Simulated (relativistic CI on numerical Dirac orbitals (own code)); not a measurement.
**Sensitivity of the levels of Ra59+ to α and to the nuclear radius**

Calculated at this level of theory: Dirac-Coulomb-Breit CI, separate exchange-only KLI orbitals for each configuration, derivatives by finite differences, unscaled Slater integrals, QED left out (own radial code, finite nucleus).

Configurations in the expansion (outside the closed core [Ar] 3d10): 4s, 4p, 4d, 4f, 5s, 5p, 5d, 5f. Levels of other configurations are missing.

With x = (α/α₀)² − 1 an excitation energy changes as ω = ω₀ + qx; K = 2q/ω₀ is the relative enhancement. Terms are leading LS components, so labels can repeat. The field-shift factor is F = δν/δ⟨r²⟩ for the transition from the lowest level.

Lowest level 4s 2S_1/2.

| Level | ω₀ (cm⁻¹) | q (cm⁻¹) | F (GHz/fm²) |
| --- | --- | --- | --- |
| 4p 2P°_1/2 | 1108671 | 277200 | -8810 |
| 4p 2P°_3/2 | 3157938 | 3.016e+06 | -9790 |
| 4d 2D_3/2 | 4759569 | 3.123e+06 | -9760 |
| 4d 2D_5/2 | 5185171 | 3.568e+06 | -9730 |
| 4f 2F°_5/2 | 6868419 | 3.552e+06 | -9640 |
| 4f 2F°_7/2 | 6991670 | 3.671e+06 | -9630 |
| 5s 2S_1/2 | 12958418 | 1.894e+06 | -5060 |
| 5p 2P°_1/2 | 13501170 | 2.013e+06 | -9170 |
| 5p 2P°_3/2 | 14475073 | 3.299e+06 | -9640 |
| 5d 2D_3/2 | 15246725 | 3.348e+06 | -9630 |
| 5d 2D_5/2 | 15455135 | 3.565e+06 | -9620 |
| 5f 2F°_5/2 | 16208064 | 3.557e+06 | -9570 |
| 5f 2F°_7/2 | 16277477 | 3.625e+06 | -9570 |

At this charge energies of transitions that change n are usually good to better than 1 %, and those within a shell (Δn = 0) to a few per cent.

(1) Which transition from the lowest level has the largest |K|?

## Answers

(1) 4p 2P°_3/2 at 3157938 cm⁻¹, K = 1.91.
